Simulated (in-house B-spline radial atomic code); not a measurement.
**RPA and G0W0 on HSE06: Ac⁶⁺**

Configuration [Xe] 4f14 5d10 6s2 6p3, highest spin, mean-field start HSE06. Computed with a B-spline radial code for spherical atoms: all electrons, scalar-relativistic (spin-free one-electron X2C), finite nucleus, each spin shell either full or empty, empty states to l = 9 with an (l + 1/2)⁻⁴ tail; G0W0 by contour deformation at full frequency.

Without the two-electron picture change, the correlation of inner shells comes somewhat too large for so heavy an element.

Spin-orbit coupling, left out, splits p levels strongly here.

Command:
```bash
python run_gw.py task.json out
```
Settings (radii: box in bohr, nucleus in fm):
```
Z                        89
electrons                83
configuration            [Xe] 4f14 5d10 6s2 6p3
hamiltonian              x2c
method                   hse06
lmax                     9
rms_radius               5.66974
spin_polarised           True
box_radius               9.29
intervals                66
```

Cost of the run: 17 s on 1 thread of Arm Neoverse N1 (shared host).

Energies (hartree):

| term | value |
| --- | --- |
| mean-field total | -25703.68181 |
| Hartree-Fock functional on these orbitals | -25697.35167 |
| direct second order | -8.425 |
| second-order exchange | 2.0878 |
| SOSEX correction | 1.9842 |

(1) What is the RPA correlation energy, and what remains with SOSEX?

Quasi-particle levels (eV):

| level | occupied | mean field | Σx - vxc | Σc | QP weight | G0W0 |
| --- | --- | --- | --- | --- | --- | --- |
| 6p up | yes | -79.06 | -4.61 | ? | ? | ? |
| 6s down | yes | -98.67 | -2.60 | -2.98 | 0.964 | -104.26 |
| 5d down | yes | -145.29 | -8.94 | 0.49 | 0.893 | -153.74 |
| 6p down | no | -73.56 | 6.72 | -2.76 | 0.956 | -69.61 |

G0W0 = mean field + (Σx - vxc) + Σc, with Σc (partial-wave tail included) taken at the quasi-particle energy. Only the outer levels were computed. Levels of low weight are left out.

(2) Where does G0W0 put 6p up?

## Answers

(1) RPA gives -7.5186 hartree (-2.46 eV per electron); RPA + SOSEX gives -5.5344, and the second-order doubles -6.3372 hartree (no singles). RPA lacks exchange-type terms and so overcorrelates at short range.

(2) At -84.53 eV, with Σc = -0.87 eV and a quasi-particle weight of 0.957. The tabulated removal energy is 79 ± 2 eV (NIST, tabulated theory); the calculation leaves out spin-orbit coupling, Breit and QED terms, and what these don't explain is the method's own error.
